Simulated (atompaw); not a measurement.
Before and after: PAW (atompaw) potential for neptunium (Np)

neptunium (Np), PAW, made with atompaw 4.2.0.5 (LDA (PW92), scalar-relativistic). Core [Xe] 4f14 5d10, reference 5f3 6s2 6p6 6d2 7s2 7p0. Waves: 6s (bound): rc 1.60 bohr; 7s (bound): rc 3.00 bohr; 6p (bound): rc 3.00 bohr; 7p (bound, empty): rc 3.00 bohr; 6d (bound): rc 3.00 bohr; 6d channel at 0.35 Ry: rc 3.00 bohr; 5f (bound): rc 3.00 bohr; 5f channel at -0.15 Ry: rc 3.00 bohr. Local part: bessel scheme, radius 2.05 bohr. Core correction: smooth core density matched at 1.60 bohr. Augmentation charge: besselshape compensation charge, radius 2.75 bohr; PAW radius 3.00 bohr; waves and projectors: custom polynom2 7 10 vanderbiltortho.

Change: all radii scaled by about 0.85 (s 1.36, p 2.56, d 2.56, f 2.56 bohr); local potential bessel scheme, radius 1.74 bohr; augmentation besselshape compensation charge, radius 2.34 bohr; PAW radius 2.56 bohr; waves and projectors: custom polynom2 7 10 vanderbiltortho; core correction smooth core density matched at 1.36 bohr.

Cutoffs: the cutoffs (Ry, on a coarse ladder) from which the occupation-weighted sum of valence levels, in a spherical-Bessel basis at the reference potential, stays within 10 and 1 mRy of its value at 400 Ry; they do not see the model core or the augmentation charge, which bear on the density cutoff.

What does the change do?

The potential gets harder (25 Ry and 50 Ry → 40 Ry and 140 Ry); the bound ghost in s disappears. A smaller radius makes the pseudo-wave follow the all-electron one further in, where it bends more sharply, so more plane waves are needed.

```csv
quantity,base,changed
"cutoff, loose",25 Ry,40 Ry
"cutoff, tight",50 Ry,140 Ry
loose cutoff by channel (10 mRy a level),"s 18 Ry, p 10 Ry, d 10 Ry, f 12 Ry","s 25 Ry, p 15 Ry, d 15 Ry, f 21 Ry"
bound ghosts,s,none
lowest overlap eigenvalue by channel,"s 0.37, p 0.80, d 0.88, f 1.00","s 0.43, p 0.83, d 0.90, f 1.00"
```

 A true bound ghost makes a file unfit for plane-wave use even where its test errors are small: the radial tests pick states by their node count and pass the ghost by. The cutoffs see the waves, projectors and local potential, not the compensation charge or the core.

Cost: of two timed runs behind this, the shorter needed 26 s of wall time and the longer 27 s, on one thread (processor not recorded).
